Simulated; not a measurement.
Species: Md IV. Configuration: [Rn] 5f10 6d2 (not the ground configuration).

Calculated with a radial shooting solver on a logarithmic mesh with Libxc functionals: Dirac Kohn-Sham, PBE, spin-unpolarised, spherical densities, finite nucleus; open shells are shared between the two j in proportion to 2j + 1; Fermi nuclear charge, rms radius 5.89 fm (estimated from 0.836 A^(1/3) + 0.57 fm).

Energy parts (hartree):
| part | energy |
|---|---|
| total | -35808.2924 |
| kinetic | 46422.0539 |
| electron-nucleus | -94687.7625 |
| Hartree | 13027.6020 |
| exchange-correlation | -570.1859 |

Orbitals (lengths in bohr, moments of r in powers of bohr; r(90%) holds 90 % of the orbital's charge):
orbital,occ.,eigenvalue (hartree),<1/r>,<r^4>,<r>,r(90%),small-component weight
1s1/2,2,-5358.314,146.4,1.174e-07,0.01181,0.0221,1.59e-01
2s1/2,2,-1039.415,37.89,0.00001510,0.04866,0.0777,3.82e-02
2p1/2,2,-1007.321,37.99,8.325e-06,0.03877,0.0666,3.85e-02
2p3/2,4,-781.0173,25.41,0.00001881,0.05031,0.0819,3.11e-02
3s1/2,2,-271.0879,13.61,0.0005366,0.1274,0.189,1.33e-02
3p1/2,2,-256.0088,13.55,0.0004451,0.1188,0.181,1.33e-02
3p3/2,4,-202.6080,10.21,0.0008031,0.1394,0.209,1.11e-02
3d3/2,4,-178.8747,10.11,0.0004957,0.1196,0.186,1.10e-02
3d5/2,6,-168.6962,9.509,0.0005824,0.1255,0.194,1.05e-02
4s1/2,2,-73.78041,5.839,0.01041,0.2745,0.393,5.00e-03
4p1/2,2,-66.70772,5.737,0.01031,0.2712,0.393,4.91e-03
4p3/2,4,-52.14391,4.594,0.01735,0.3103,0.448,4.07e-03
4d3/2,4,-40.98651,4.422,0.01724,0.3037,0.449,3.85e-03
4d5/2,6,-38.41583,4.209,0.01975,0.3148,0.464,3.66e-03
4f5/2,6,-23.71697,3.974,0.01813,0.2970,0.456,3.31e-03
4f7/2,8,-22.99837,3.895,0.01933,0.3023,0.463,3.24e-03
5s1/2,2,-18.21647,2.658,0.1670,0.5562,0.784,1.75e-03
5p1/2,2,-15.26512,2.549,0.1911,0.5717,0.812,1.65e-03
5p3/2,4,-11.44611,2.112,0.3242,0.6525,0.926,1.33e-03
5d3/2,4,-7.11331,1.898,0.4850,0.7092,1.03,1.12e-03
5d5/2,6,-6.54446,1.813,0.5638,0.7360,1.07,1.05e-03
5f5/2,4.28571,-1.72519,1.355,2.344,0.9705,1.51,6.22e-04
5f7/2,5.71429,-1.63404,1.320,2.625,0.9954,1.55,5.95e-04
6s1/2,2,-3.65122,1.136,3.613,1.195,1.69,4.54e-04
6p1/2,2,-2.72255,1.024,5.388,1.309,1.87,3.76e-04
6p3/2,4,-2.05324,0.8398,10.41,1.542,2.21,2.71e-04
6d3/2,0.8,-1.02082,0.6093,38.49,2.083,3.09,1.42e-04
6d5/2,1.2,-0.96717,0.5791,45.98,2.180,3.23,1.29e-04

The highest occupied level is 6d5/2 at -26.318 eV. The electron density at the nucleus is 1.328e+07 e/bohr^3. The density falls to 0.001 e/bohr^3 at r = 3.68 bohr. Summed over all electrons, <r^2> = 52.68 bohr^2, which gives a Langevin (diamagnetic) susceptibility term of -41.7 x 10^-6 cm^3/mol.

The calculation behind this took 0.22 s on one thread (processor not recorded).
